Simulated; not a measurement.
The gradient vanishes at this geometry of NbH4 (point group C4v).

```xyz
5

Nb     0.0000     0.0000     0.6311
H      1.5737     0.0000    -0.1578
H      0.0000     1.5737    -0.1578
H     -1.5737     0.0000    -0.1578
H      0.0000    -1.5737    -0.1578
```
Charge 0, spin multiplicity 2.

Problem. A frequency calculation with Hartree-Fock/def2-TZVP with def2 ECPs, unrestricted follows. What does it show?

Solution. Saddle of order 2, 133i, 133i cm⁻¹. Modes (cm⁻¹): 133i, 133i, 582, 776, 822, 1771, 1849, 1849, 1929. The lowest imaginary mode moves mainly H2, H4, H3, H5. Stepping along it and relaxing lowers the energy by 24.6 kcal/mol: the bonds are kept, in a shape that is tetrahedral (that point against this one: sorted bond angles differing by up to 28°), and the point group is then D2d (saddle of unresolved order (runs that reach this point disagree; here 87i cm⁻¹)). Further pushes lead 0.01 kcal/mol lower still, to a minimum (same bonds, tetrahedral; D2d). At the final point <S²> = 0.77. Spin–orbit coupling is left out, which matters for heavy atoms. The multiplicity was held at 2; other spin states were not compared, and one may lie lower.
